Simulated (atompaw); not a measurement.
Plane-wave convergence, PAW (atompaw) potential for selenium

Se, PAW, made with atompaw 4.2.0.5 (LDA (PW92), scalar-relativistic). Core [Ar], reference 3d10 4s2 4p4. Waves: 4s (bound): rc 1.80 bohr; 4s channel at -0.8 Ry: rc 1.80 bohr; 4p (bound): rc 1.80 bohr; 4p channel at 0.85 Ry: rc 1.80 bohr; 3d (bound): rc 0.95 bohr; 3d channel at -1.3 Ry: rc 0.95 bohr. Local part: troulliermartins scheme with l = 3 at -0.5 Ry, radius 1.20 bohr. Core correction: smooth core density matched at 0.95 bohr. Augmentation charge: sinc compensation charge, radius 1.45 bohr; PAW radius 1.80 bohr; waves and projectors: custom rrkj vanderbiltortho.

The pseudo-atom Hamiltonian at the reference potential is diagonalised in spherical Bessel functions j_l(qr) that vanish at 20 bohr, with q² up to the cutoff. All-electron valence levels (Ry): 4s -1.2850, 4p -0.4892, 3d -3.9239.

Q: How do the lowest levels (Ry) of each channel move with the cutoff, and are there ghosts?

A:

| cutoff (Ry) | s #1 | s #2 | p #1 | p #2 | d #1 | d #2 | f #1 | Σ f·Δε (mRy) |
| --- | --- | --- | --- | --- | --- | --- | --- | --- |
| 8 | -1.2849 | -0.0333 | -0.4776 | 0.0314 | 0.0655 | 0.1328 | 0.1162 | 39941.5 |
| 15 | -1.2850 | -0.0333 | -0.4886 | 0.0310 | 0.0505 | 0.0939 | 0.1162 | 39747.3 |
| 25 | -1.8456 | -1.2850 | -0.4891 | 0.0310 | -0.3887 | 0.0709 | 0.1162 | 35352.5 |
| 35 | -7.6693 | -1.2850 | -0.4892 | 0.0310 | -1.4057 | 0.0692 | 0.1162 | 25182.5 |
| 50 | -10.4314 | -1.2851 | -0.4892 | 0.0310 | -2.8695 | 0.0683 | 0.1162 | 10544.4 |
| 70 | -10.9072 | -1.2851 | -0.4892 | 0.0310 | -3.6517 | 0.0679 | 0.1162 | 2722.8 |
| 100 | -10.9556 | -1.2851 | -0.4892 | 0.0310 | -3.9047 | 0.0678 | 0.1162 | 192.1 |
| 140 | -10.9599 | -1.2851 | -0.4892 | 0.0310 | -3.9219 | 0.0677 | 0.1162 | 20.9 |
| 180 | -10.9621 | -1.2851 | -0.4892 | 0.0310 | -3.9233 | 0.0677 | 0.1162 | 6.5 |
| 260 | -10.9626 | -1.2851 | -0.4892 | 0.0310 | -3.9238 | 0.0677 | 0.1162 | 1.5 |
| 400 | -10.9626 | -1.2851 | -0.4892 | 0.0310 | -3.9239 | 0.0677 | 0.1162 | 0.0 |

Result: ghost state, extra bound levels that the all-electron valence spectrum of the same l lacks: s at -149.2 eV (a true bound ghost makes a file unfit for plane-wave use); 10 mRy is reached at 180 Ry and 1 mRy at 300 Ry.

The atompaw run behind this took 8.5 s of wall time on one thread (processor not recorded).
